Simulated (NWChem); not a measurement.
Molecule: CH$_{6}$AlFO; SMILES of its parts OC.[F][AlH2]

```xyz
10

Al     0.6833    -0.8524     0.0016
H      1.3662    -0.4793    -1.3918
H      1.5238    -1.2178     1.2986
F     -0.8520    -1.5826    -0.1091
C     -0.0915     2.0908    -0.2358
O     -0.2854     0.8391     0.4149
H     -0.2602     2.0079    -1.3201
H      0.9479     2.3912    -0.0572
H     -0.7614     2.8448     0.2006
H     -1.1992     0.5206     0.3269
```
Atoms are numbered in this order, from 1.

Results from NWChem. Geometry: optimised at PBE0/def2-SVP. Total energies compare along this basis series because the functional is fixed.

```
level                     basis functions  energy (Ha)  highest occupied level (eV)  orbital gap (eV)  dipole (D)
------------------------  ---------------  -----------  ---------------------------  ----------------  ----------
Hartree-Fock/pcseg-1                   90    -457.5802                       -11.00             13.78        5.15
Hartree-Fock/aug-pcseg-1              150    -457.5982                       -10.98                 …           …
Hartree-Fock/pcseg-2                  208    -457.7543                       -10.97             13.02        5.01
Hartree-Fock/STO-3G                    30    -451.8234                        -7.65             19.60        4.43
Hartree-Fock/def2-SVP                  90    -457.4177                       -10.92             14.45        5.13
```

Complete the blanks.


- Hartree-Fock/aug-pcseg-1, orbital gap (eV): 11.49
- Hartree-Fock/aug-pcseg-1, dipole (D): 4.96
